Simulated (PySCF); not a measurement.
Isomers of C7H13PS.

All values: PBE0/pcSseg-1 (PySCF) at GFN2-xTB geometries, gas phase, one conformer each.

(1) Rank by HOMO energy, lowest first.
A. `[CH3:1][CH2:2][C:3]1=[C:4]([CH:5]([CH3:6])[CH3:7])[P@@H:8]1=[S:9]` with C1–C2–C3–C4 -129°, C3–C4–C5–C6 -119°
B. `[CH3:1][S:2][CH2:3][P:4]1[CH:5]=[C:6]1[CH:7]([CH3:8])[CH3:9]` with C1–S2–C3–P4 66°, S2–C3–P4–C5 31°, C5–C6–C7–C8 -8°
C. `[CH2:1]=[CH:2][P:3]1(=[CH2:4])[CH2:5][CH2:6][S:7][CH2:8][CH2:9]1` with C1–C2–P3–C4 -1°, C2–P3–C5–C6 -162°, P3–C5–C6–S7 69°, C5–C6–S7–C8 -67°, C6–S7–C8–C9 67°
D. `[CH2:1]=[CH:2][C@@H:3]1[C@@H:4]([CH3:5])[CH2:6][P@@:7]1([CH3:8])=[S:9]` with C1–C2–C3–C4 -150°, C2–C3–C4–C5 97°, C3–C4–C6–P7 18°, C4–C6–P7–C8 89°, C2–C3–P7–C6 137°

(2) Rank by the highest Hirshfeld charge on any atom, lowest value first.
A. `[CH3:1][CH2:2][C:3]1=[C:4]([CH:5]([CH3:6])[CH3:7])[P@@H:8]1=[S:9]` with C1–C2–C3–C4 -129°, C3–C4–C5–C6 -119°
B. `[S:1]=[P@:2]12[CH2:3][CH2:4][CH2:5][C@H:6]1[CH2:7][CH2:8][CH2:9]2` with S1–P2–C3–C4 -100°, P2–C3–C4–C5 -47°, C3–C4–C5–C6 49°, C4–C5–C6–C7 -141°
C. `[CH2:1]=[CH:2][P:3]1(=[CH2:4])[CH2:5][CH2:6][S:7][CH2:8][CH2:9]1` with C1–C2–P3–C4 -1°, C2–P3–C5–C6 -162°, P3–C5–C6–S7 69°, C5–C6–S7–C8 -67°, C6–S7–C8–C9 67°
D. `[CH3:1][S:2][CH2:3][P:4]1[CH:5]=[C:6]1[CH:7]([CH3:8])[CH3:9]` with C1–S2–C3–P4 66°, S2–C3–P4–C5 31°, C5–C6–C7–C8 -8°
E. `[CH3:1][CH2:2][C:3]1=[CH:4][CH2:5][P@@:6]([CH3:7])(=[S:8])[CH2:9]1` with C1–C2–C3–C4 101°, C3–C4–C5–P6 18°, C4–C5–P6–C7 82°, C5–P6–C9–C3 23°, C2–C3–C9–P6 161°
F. `[CH:1]#[C:2][CH2:3][P:4]([CH2:5][CH3:6])[CH2:7][S:8][CH3:9]` with C2–C3–P4–C5 52°, C3–P4–C5–C6 -178°, C3–P4–C7–S8 -177°, P4–C7–S8–C9 64°

(3) Rank by the lowest Hirshfeld charge on any atom, lowest value first.
A. `[CH3:1][C:2]1=[C:3]([CH3:4])[CH2:5][P:6]([CH3:7])(=[S:8])[CH2:9]1` with C2–C3–C5–P6 -19°, C3–C5–P6–C7 -81°, C5–P6–C9–C2 -24°, C1–C2–C9–P6 -162°
B. `[CH3:1][S:2][CH2:3][P:4]1[CH:5]=[C:6]1[CH:7]([CH3:8])[CH3:9]` with C1–S2–C3–P4 66°, S2–C3–P4–C5 31°, C5–C6–C7–C8 -8°
C. `[CH2:1]=[CH:2][CH2:3][P@:4]([CH3:5])(=[S:6])[C:7](=[CH2:8])[CH3:9]` with C1–C2–C3–P4 -115°, C2–C3–P4–C5 66°, C3–P4–C7–C8 112°
D. `[CH:1]#[C:2][CH2:3][P:4]([CH2:5][CH3:6])[CH2:7][S:8][CH3:9]` with C2–C3–P4–C5 52°, C3–P4–C5–C6 -178°, C3–P4–C7–S8 -177°, P4–C7–S8–C9 64°
E. `[CH2:1]=[CH:2][P@:3](=[S:4])([CH2:5][CH3:6])[C:7](=[CH2:8])[CH3:9]` with C1–C2–P3–S4 -50°, C2–P3–C5–C6 -179°, C2–P3–C7–C8 36°
F. `[CH3:1][CH2:2][C:3]1=[C:4]([CH:5]([CH3:6])[CH3:7])[P@@H:8]1=[S:9]` with C1–C2–C3–C4 -129°, C3–C4–C5–C6 -119°

Results:

(1) D (-6.33 eV), A (-6.21 eV), B (-6.03 eV), C (-5.54 eV).

(2) D (+0.081 e), F (+0.172 e), A (+0.246 e), B (+0.339 e), E (+0.352 e), C (+0.367 e).

(3) A (-0.354 e), F (-0.333 e), C (-0.315 e), E (-0.305 e), B (-0.140 e), D (-0.128 e).

All values together:

```csv
SMILES,μ (D),HOMO (eV),LUMO (eV),lowest IAO charge (e),highest IAO charge (e),lowest Hirshfeld charge (e),highest Hirshfeld charge (e)
CSCP1C=C1C(C)C,0.85,-6.03,0.05,-0.554 (C),+0.374 (P),-0.140 (C),+0.081 (P)
CC1=C(C)[P@@](C)(=S)CC1,5.42,-6.21,-0.30,-0.653 (C),+1.081 (P),-0.342 (S),+0.339 (P)
C=CC[P@](C)(=S)C(=C)C,4.69,-6.36,-0.57,-0.651 (C),+1.083 (P),-0.315 (S),+0.352 (P)
CCC1=CC[P@@](C)(=S)C1,5.19,-6.33,-0.05,-0.653 (C),+1.087 (P),-0.351 (S),+0.352 (P)
C#CCP(CC)CSC,1.08,-6.23,0.44,-0.527 (C),+0.486 (P),-0.128 (C),+0.172 (P)
C=CP1(=C)CCSCC1,2.82,-5.54,-0.52,-0.924 (C),+1.167 (P),-0.306 (C),+0.367 (P)
C=CP1(=S)CCCCC1,4.30,-6.37,-0.64,-0.627 (S),+1.078 (P),-0.308 (S),+0.346 (P)
C=C[C@@H]1[C@@H](C)C[P@@]1(C)=S,4.68,-6.33,-0.36,-0.649 (C),+1.051 (P),-0.335 (S),+0.339 (P)
CCC1=C(C(C)C)[P@@H]1=S,5.15,-6.21,-0.37,-0.581 (S),+0.852 (P),-0.333 (S),+0.246 (P)
C=C[P@](=S)(CC)C(=C)C,4.26,-6.35,-0.87,-0.621 (S),+1.066 (P),-0.305 (S),+0.349 (P)
CC1=C(C)CP(C)(=S)C1,5.36,-6.27,0.17,-0.653 (C),+1.092 (P),-0.354 (S),+0.350 (P)
S=[P@]12CCC[C@H]1CCC2,5.08,-6.21,0.80,-0.614 (S),+1.032 (P),-0.349 (S),+0.339 (P)
```

Conformers: `[CH3:1][S:2][CH2:3][P:4]1[CH:5]=[C:6]1[CH:7]([CH3:8])[CH3:9]` with C1–S2–C3–P4 66°, S2–C3–P4–C5 31°, C5–C6–C7–C8 -8°; `[CH3:1][C:2]1=[C:3]([CH3:4])[P@@:5]([CH3:6])(=[S:7])[CH2:8][CH2:9]1` with C2–C3–P5–C6 98°, C3–P5–C8–C9 18°, P5–C8–C9–C2 -22°, C1–C2–C9–C8 -165°; `[CH2:1]=[CH:2][CH2:3][P@:4]([CH3:5])(=[S:6])[C:7](=[CH2:8])[CH3:9]` with C1–C2–C3–P4 -115°, C2–C3–P4–C5 66°, C3–P4–C7–C8 112°; `[CH3:1][CH2:2][C:3]1=[CH:4][CH2:5][P@@:6]([CH3:7])(=[S:8])[CH2:9]1` with C1–C2–C3–C4 101°, C3–C4–C5–P6 18°, C4–C5–P6–C7 82°, C5–P6–C9–C3 23°, C2–C3–C9–P6 161°; `[CH:1]#[C:2][CH2:3][P:4]([CH2:5][CH3:6])[CH2:7][S:8][CH3:9]` with C2–C3–P4–C5 52°, C3–P4–C5–C6 -178°, C3–P4–C7–S8 -177°, P4–C7–S8–C9 64°; `[CH2:1]=[CH:2][P:3]1(=[CH2:4])[CH2:5][CH2:6][S:7][CH2:8][CH2:9]1` with C1–C2–P3–C4 -1°, C2–P3–C5–C6 -162°, P3–C5–C6–S7 69°, C5–C6–S7–C8 -67°, C6–S7–C8–C9 67°; `[CH2:1]=[CH:2][P:3]1(=[S:4])[CH2:5][CH2:6][CH2:7][CH2:8][CH2:9]1` with C1–C2–P3–S4 0°, C2–P3–C5–C6 165°, P3–C5–C6–C7 -63°, C5–C6–C7–C8 65°, C6–C7–C8–C9 -65°; `[CH2:1]=[CH:2][C@@H:3]1[C@@H:4]([CH3:5])[CH2:6][P@@:7]1([CH3:8])=[S:9]` with C1–C2–C3–C4 -150°, C2–C3–C4–C5 97°, C3–C4–C6–P7 18°, C4–C6–P7–C8 89°, C2–C3–P7–C6 137°; `[CH3:1][CH2:2][C:3]1=[C:4]([CH:5]([CH3:6])[CH3:7])[P@@H:8]1=[S:9]` with C1–C2–C3–C4 -129°, C3–C4–C5–C6 -119°; `[CH2:1]=[CH:2][P@:3](=[S:4])([CH2:5][CH3:6])[C:7](=[CH2:8])[CH3:9]` with C1–C2–P3–S4 -50°, C2–P3–C5–C6 -179°, C2–P3–C7–C8 36°; `[CH3:1][C:2]1=[C:3]([CH3:4])[CH2:5][P:6]([CH3:7])(=[S:8])[CH2:9]1` with C2–C3–C5–P6 -19°, C3–C5–P6–C7 -81°, C5–P6–C9–C2 -24°, C1–C2–C9–P6 -162°; `[S:1]=[P@:2]12[CH2:3][CH2:4][CH2:5][C@H:6]1[CH2:7][CH2:8][CH2:9]2` with S1–P2–C3–C4 -100°, P2–C3–C4–C5 -47°, C3–C4–C5–C6 49°, C4–C5–C6–C7 -141°.

Run times: 12 timed runs behind this (PBE0/pcSseg-1 NMR shielding; inputs of 22 atoms) took 53 s to 3.2 min of wall time each (median 2.2 min), on one thread of Arm Neoverse N1 or Arm Neoverse V1 (where recorded). Some hosts were shared with other jobs.
